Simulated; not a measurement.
Results of a calculation; reference values are marked as such.
Ga4+, configuration [Ne] 3s1.5 3p6 3d9 4d0.5 (fractional occupations, a model configuration). Code: a radial shooting solver on a logarithmic mesh with Libxc functionals. Model: scalar-relativistic Kohn-Sham, PBEsol, spin-unpolarised, spherical densities, point nucleus.

Normalised radial functions P(r) = r R(r), r in bohr:

r	2p	3s	3p
0.002131	0.0046	0.0899	0.0018
0.002797	0.0076	0.1147	0.0030
0.003672	0.0126	0.1453	0.0049
0.004819	0.0209	0.1824	0.0082
0.006326	0.0345	0.2262	0.0135
0.008303	0.0566	0.2758	0.0222
0.0109	0.0924	0.3288	0.0362
0.01442	0.1514	0.3812	0.0592
0.01893	0.2409	0.4202	0.0941
0.02484	0.3761	0.4325	0.1465
0.03261	0.5721	0.3979	0.2220
0.0428	0.8413	0.2940	0.3240
0.05618	1.1838	0.1043	0.4497
0.07375	1.5738	-0.1659	0.5830
0.0968	1.9459	-0.4698	0.6857
0.1271	2.1930	-0.7042	0.6953
0.1668	2.1965	-0.7261	0.5375
0.2189	1.8948	-0.4202	0.1665
0.2873	1.3533	0.1929	-0.3772
0.3771	0.7621	0.8918	-0.9351
0.495	0.3181	1.3414	-1.2832
0.6498	0.0910	1.3312	-1.2763
0.8529	0.0161	0.9518	-0.9666
1.128	0.0014	0.4780	-0.5429
1.481	0.0001	0.1672	-0.2237
1.944	0.0000	0.0369	-0.0621
2.552	0.0000	0.0045	-0.0104
3.35	0.0000	0.0003	-0.0009
4.397	0.0000	0.0000	0.0000
5.771	0.0000	0.0000	0.0000
7.575	0.0000	0.0000	0.0000

2p: eigenvalue -1167.2 eV, 0 radial nodes, <r> = 0.191 bohr, 90 % of the charge inside 0.312 bohr. 3s: eigenvalue -213.57 eV, 2 radial nodes at r = 0.0629, 0.266 bohr, <r> = 0.645 bohr, 90 % of the charge inside 0.962 bohr. 3p: eigenvalue -164.09 eV, 1 radial node at r = 0.240 bohr, <r> = 0.666 bohr, 90 % of the charge inside 1.02 bohr.

The run behind this took 0.14 s on one thread (processor not recorded).
